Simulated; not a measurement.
Program: an electronic-structure code.

Input:

```yaml
crystal:
  periodic: [false, false, false]
  atoms:
    - { symbol: Cl, position_ang: [-0.397896, -2.059399, -1.208178] }
    - { symbol: Si, position_ang: [0.061887, -0.140131, -0.648292] }
    - { symbol: C, position_ang: [0.170985, 0.364757, 1.032632] }
    - { symbol: "N", position_ang: [-0.946607, 0.687006, 0.517895] }
    - { symbol: H, position_ang: [0.636843, 0.557227, -1.792029] }
    - { symbol: H, position_ang: [-0.247896, -1.959399, -1.208178] }
basis:
  gaussian: { orbitals: def2-SVP }
hamiltonian:
  xc: hf
neb:
  order_check: false
  images: 1
  f_tol: 0.05
  max_iterations: 8
  climbing: true
  final_atoms:
    - { symbol: Cl, position_ang: [-0.61310379, -1.97243638, -1.17809508] }
    - { symbol: Si, position_ang: [0.25447949, -0.19317676, -0.62309833] }
    - { symbol: C, position_ang: [1.06228279, 0.06362157, 1.04330606] }
    - { symbol: "N", position_ang: [-0.18335522, 0.46135793, 0.89344308] }
    - { symbol: H, position_ang: [0.29680973, 0.69987286, -1.77726777] }
    - { symbol: H, position_ang: [-0.775013, 0.87665977, 1.59551204] }
  initial_path: idpp
```

Command:

```bash
$ dft run input.yaml --threads 1 --pin off --max-ram 2048MiB --backend cpu --events-out ev --progress --plain --runs-dir out
```

Q: What happens when this is run, and what is wrong with the input?

A: The last atom was typed 0.18 Å from the first. The program accepted the input, but its numbers aren't properties of this system. It did not converge within its limit.

```
WARN: NEB end point (image 0): max|allowed force component| = 4.252e3 eV/Å (the criterion of neb.relax_end_points is 1.000e-2). That is over neb.f_tol: it is no minimum, so the barrier can be far off. Relax it first
NEB end point (image 2): max|allowed force component| = 8.170e-3 eV/Å (the criterion of neb.relax_end_points is 1.000e-2)
NEB iter   1: max|band force component| = 5.583e0 eV/Å  barrier→ = 0.0000 eV  barrier← = 536.7047 eV  Δτ_max = 0.1975 Å  (148 SCF iters)
NEB iter   2: max|band force component| = 5.473e0 eV/Å  barrier→ = 0.0000 eV  barrier← = 536.7047 eV  Δτ_max = 0.2000 Å  (45 SCF iters)
NEB iter   3: max|band force component| = 5.690e0 eV/Å  barrier→ = 0.0000 eV  barrier← = 536.7047 eV  Δτ_max = 0.1003 Å  (41 SCF iters)
NEB iter   4: max|band force component| = 3.193e0 eV/Å  barrier→ = 0.0000 eV  barrier← = 536.7047 eV  Δτ_max = 0.2000 Å  (38 SCF iters)
NEB iter   5: max|band force component| = 4.535e0 eV/Å  barrier→ = 0.0000 eV  barrier← = 536.7047 eV  Δτ_max = 0.0987 Å  (37 SCF iters)
NEB iter   6: max|band force component| = 8.265e-1 eV/Å  barrier→ = 0.0000 eV  barrier← = 536.7047 eV  Δτ_max = 0.1938 Å  (37 SCF iters)
NEB iter   7: max|band force component| = 7.313e-1 eV/Å  barrier→ = 0.0000 eV  barrier← = 536.7047 eV  Δτ_max = 0.1148 Å  (36 SCF iters)
NEB iter   8: max|band force component| = 3.372e-1 eV/Å  barrier→ = -538.1620 eV  barrier← = -1.4573 eV  CI = image 1  Δτ_max = 0.0449 Å  (36 SCF iters)
Error: NEB band did not converge after 8 iterations: max|band force component| = 3.37e-1 eV/Å (threshold 5.0e-2); raise `neb.max_iterations` in a new run, which can start from the last band evaluated (`neb.initial_path`, with `crystal.atoms` and `neb.final_atoms` set to its first and last images), …
```

Timing: the run behind this (6 atoms in its input) lasted 8.6 s of wall time on one thread of Arm Neoverse V2, with a peak memory of 0.13 GiB. The host was shared, and the program was a development build.
